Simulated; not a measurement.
Program: an electronic-structure code. Geometries: PBE0-D4/def2-TZVP. ΔE: electronic, gas phase. CCSD(T)/CBS is the MP2 limit (def2-TZVPP, def2-QZVPP) plus CCSD(T) − MP2 in def2-TZVPP, frozen cores. This one scheme is used for every species. DFT in def2-TZVPP. def2 core potentials past Kr. For In outer-core shells are correlated without core-valence functions, which leaves a few kJ/mol of doubt a bond. Each species was taken in one conformer, which may not be the lowest. Close contacts that the SMILES don't draw, and that count in the energies: In···F 2.49 Å in `CC(F)[SiH2][CH2][InH2]`.

Reaction (substitution at a C–Si bond): `CC(F)[SiH2][CH2][InH2]` + `BO` → `BOC(C)F` + `[SiH3][CH2][InH2]`

```
             level  ΔE (eV)
            PBE-D4     0.53
CCSD(T)/def2-TZVPP     0.52
```

Q: What does CCSD(T)/CBS give? (Best estimate.)

A: Computed: +0.61 eV. The listed levels differ from it by -0.08, -0.09 eV.

Largest T1 diagnostic among the species: 0.014.

In def2-TZVPP, CCSD(T) changes the Hartree–Fock value by +0.30 eV (the triples alone add +0.04 eV) and MP2 changes it by +0.35 eV. The D4 term adds +0.14 eV with B3LYP and +0.08 eV with PBE0; it sums over pairs of atoms, weighted by their polarisabilities, and B3LYP, whose exchange is more repulsive, gets the larger term.

B3LYP here is the variant with VWN-RPA as its local correlation; programs differ in this.

CCSD(T)/CBS has its own doubt, a few kJ/mol and more with outer-core shells, so smaller differences from it don't rank the levels.

Wall times of runs on species here (5 to 16 atoms): PBE0-D4/def2-TZVPP single point (4 runs), 0.65 to 4.9 s each on 2 to 4 threads, plus one NVIDIA H100 GPU for one of the runs; PBE0-D4/def2-TZVP vibrational analysis (3 runs), 13 s to 3.3 min each on 2 threads, plus one NVIDIA H100 GPU for one of the runs. They ran on various AMD EPYC and Arm Neoverse processors (where recorded). Some hosts and some GPUs were shared with other jobs. The program was a development build.
